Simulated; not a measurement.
A set of 12 reactions (redistribution), with CCSD(T)/CBS values in kJ/mol:

```
                                                                                   reaction      ΔE
    `[BH2][SbH][SiH3]` + `C[O][SnH]([Cl])[Cl]` → `[SiH3][SbH][Cl]` + `[BH2][SnH]([Cl])[O]C`    59.1
                  `OC[CH2][SnH3]` + `ClC[SiH2][GaH2]` → `ClC[SiH2][SnH3]` + `OC[CH2][GaH2]`   -38.7
                    `OB(O)[Se]C(F)(F)F` + `C[O][GeH3]` → `C[Se]C(F)(F)F` + `OB(O)[O][GeH3]`  -139.3
    `F[CH2][AlH][GeH3]` + `[CH3][In]([F])[Cl]` → `[F][In]([Cl])[GeH3]` + `[CH3][AlH][CH2]F`   -41.3
                        `CC(C)[O][Ge][F]` + `Cl[SiH2]Br` → `[F][Ge][Br]` + `CC(C)O[SiH2]Cl`   -43.4
`O[Si](O)(Cl)C[SiH2]Cl` + `[SiH3][GeH2][Cl]` → `O[Si](O)(Cl)[GeH2][Cl]` + `[SiH3]C[SiH2]Cl`    28.5
      `B[SiH2][SiH](C)F` + `[SiH3]N[SiH](Cl)Cl` → `C[SiH](F)N[SiH](Cl)Cl` + `B[SiH2][SiH3]`   -36.1
              `N[SiH2]S[SiH](N)F` + `C[NH][AlH][F]` → `N[SiH2][NH][AlH][F]` + `CS[SiH](N)F`   -25.5
                    `O[SiH2]C[SiH](O)F` + `CO[SiH2]Cl` → `O[SiH2]O[SiH2]Cl` + `CC[SiH](O)F`  -147.3
                              `[SeH][SiH2][SeH]` + `NP(O)O` → `OP(O)[SeH]` + `N[SiH2][SeH]`    17.1
                      `C=C(F)[SiH2][SeH]` + `FB[SiH3]` → `C=C(F)[SiH3]` + `FB([SiH3])[SeH]`   -18.6
               `C[CH2][SbH][SiH3]` + `CO[SiH](O)F` → `CO[SiH](F)[SiH3]` + `C[CH2][SbH][OH]`   159.6
```

Computed with an electronic-structure code on PBE0-D4/def2-TZVP structures; ΔE is electronic, products minus reactants. CCSD(T)/CBS adds triple-zeta CCSD(T) − MP2 to the extrapolated MP2 energy (def2 sets, frozen cores). Functionals use def2-TZVPP. B3LYP here is the variant with VWN-RPA as its local correlation; programs differ in this. def2 core potentials past Kr. For Br, Ga, Ge, In, Sb, Se, Sn outer-core shells are correlated without core-valence functions, which leaves a few kJ/mol of doubt a bond. Scalar relativity is left out up to krypton. One conformer a species, not always the lowest. Close contacts that the SMILES don't draw, and that count in the energies: Ga···Cl 2.76 Å in `ClC[SiH2][GaH2]`; Ga···O 2.21 Å in `OC[CH2][GaH2]`.

(1) Give the mean, mean absolute and largest difference (level minus CCSD(T)/CBS, kJ/mol) for: PBE-D4, r2SCAN-D4, B3LYP-D4, ωB97X-V, ωB97M-V, B2PLYP, PBE0, MP2/def2-TZVPP, SCS-MP2/def2-TZVPP, CCSD/def2-TZVPP, CCSD(T)/def2-TZVPP, MP2/def2-QZVPP, HF/CBS(def2), CCSD/CBS(def2). (Estimate.)

The largest T1 diagnostic in the set is 0.015, for `[BH2][SbH][SiH3]` (customary mark 0.02).

CCSD(T)/CBS is a level of theory with its own doubt, and the functionals carry their triple-zeta basis error, so these figures describe this set and don't rank the functionals.

Answers

(1) The calculation gave: 
| level | mean | mean absolute | largest |
| --- | --- | --- | --- |
| PBE-D4 | 1.0 | 7.8 | 17.4 |
| r2SCAN-D4 | -0.5 | 3.7 | -8.7 |
| B3LYP-D4 | -2.1 | 5.1 | -10.6 |
| ωB97X-V | 0.1 | 3.0 | -8.9 |
| ωB97M-V | -0.1 | 2.4 | -5.7 |
| B2PLYP | -2.0 | 2.7 | -5.7 |
| PBE0 | 0.5 | 4.0 | 9.7 |
| MP2/def2-TZVPP | 1.4 | 3.3 | 12.1 |
| SCS-MP2/def2-TZVPP | -0.3 | 1.8 | 4.3 |
| CCSD/def2-TZVPP | -0.1 | 1.7 | 4.6 |
| CCSD(T)/def2-TZVPP | 0.8 | 1.7 | 4.0 |
| MP2/def2-QZVPP | 0.7 | 2.9 | 9.9 |
| HF/CBS(def2) | -4.6 | 9.5 | -20.5 |
| CCSD/CBS(def2) | -0.9 | 2.1 | -3.5 |

Wall-clock times of runs on species here (3 to 15 atoms): PBE-D4/def2-TZVPP single point (48 runs), 0.85 to 12 s each on 2 to 4 threads, plus one NVIDIA H100 GPU for 8 of the runs; B3LYP-D4/def2-TZVPP single point (48 runs), 1.3 to 17 s each on 2 to 4 threads, plus one NVIDIA H100 GPU for 8 of the runs; wB97X-V/def2-TZVPP single point (48 runs), 2.3 to 19 s each on 2 to 4 threads, plus one NVIDIA H100 GPU for 8 of the runs; wB97M-V/def2-TZVPP single point (48 runs), 2.6 to 27 s each on 2 to 4 threads, plus one NVIDIA H100 GPU for 8 of the runs; PBE0-D4/def2-TZVP relaxation (48 runs), 7.5 s to 6.3 min each on 2 to 4 threads, plus one NVIDIA H100 GPU for 8 of the runs; PBE0-D4/def2-TZVP vibrational analysis (32 runs), 14 s to 4.1 min each on 2 to 4 threads. They ran on various AMD EPYC, Arm Neoverse and Intel Xeon processors (where recorded). Some hosts and some GPUs were shared, so the times are rough. The program was a development build.
